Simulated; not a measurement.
Reactions of CH₇GaGe, SMILES `[GaH2][CH2][GeH3]`.

Program: an electronic-structure code. Geometries: PBE0-D4/def2-TZVP. ΔE: electronic, gas phase. CCSD(T)/CBS adds triple-zeta CCSD(T) − MP2 to the extrapolated MP2 energy (def2 sets, frozen cores). This one scheme is used for every species. DFT in def2-TZVPP. For Ga, Ge, Se outer-core shells are correlated without core-valence functions, which leaves a few kJ/mol of doubt a bond. Scalar relativity is left out up to krypton. One conformer a species, not always the lowest. Close contacts that the SMILES don't draw, and that count in the energies: Ga···O 2.19 Å in `OP[SiH2][GaH2]`; Ga···O 2.21 Å in `OC[CH2][GaH2]`.

```csv
reaction,ωB97M-V (kJ/mol),CCSD(T)/CBS(def2) (kJ/mol)
`[GaH2][CH2][GeH3]` + `BN` → `B[NH][GeH3]` + `[CH3][GaH2]`,-4,-1
`[GaH2][CH2][GeH3]` + `C=CC(=C)[SiH3]` → `C=[C]([SiH3])[GeH3]` + `C=C[CH2][GaH2]`,19,18
`[GaH2][CH2][GeH3]` + H₂O → `[OH][GaH2]` + `[CH3][GeH3]`,-74,-66
`[GaH2][CH2][GeH3]` + `O[Si](F)(Cl)Cl` → `F[Si](Cl)(Cl)[O][GeH3]` + `[CH3][GaH2]`,-52,-47
`[GaH2][CH2][GeH3]` + `O[SiH2]PO` → `OP[SiH2][GaH2]` + `O[CH2][GeH3]`,141,148
`[GaH2][CH2][GeH3]` + `C=C(F)Cl` → `C=[C](F)[GaH2]` + `Cl[CH2][GeH3]`,16,15
`[GaH2][CH2][GeH3]` + `N=C=CO` → `N=C=[CH][GaH2]` + `O[CH2][GeH3]`,-44,-42
`[GaH2][CH2][GeH3]` + `CBS[SiH3]` → `CB[S][GeH3]` + `[SiH3][CH2][GaH2]`,-7,-3
`[GaH2][CH2][GeH3]` + `C[SeH]` → `C[Se][GeH3]` + `[CH3][GaH2]`,-63,-59
`[GaH2][CH2][GeH3]` + `CCO` → `OC[CH2][GaH2]` + `[CH3][GeH3]`,-18,-14
```

Largest T1 diagnostic: 0.015, for `N=C=[CH][GaH2]`.

Wall-clock times of runs on species here (3 to 13 atoms): PBE0-D4/def2-TZVPP single point (27 runs), 0.2 to 5.5 s each on 2 to 4 threads, plus one NVIDIA H100 GPU for one of the runs; PBE0-D4/def2-TZVP vibrational analysis (25 runs), 0.8 s to 3.4 min each on 2 to 4 threads, plus one NVIDIA H100 GPU for 2 of the runs. They ran on various AMD EPYC, Arm Neoverse and Intel Xeon processors (where recorded). Some hosts and some GPUs were shared with other jobs. The program was a development build.
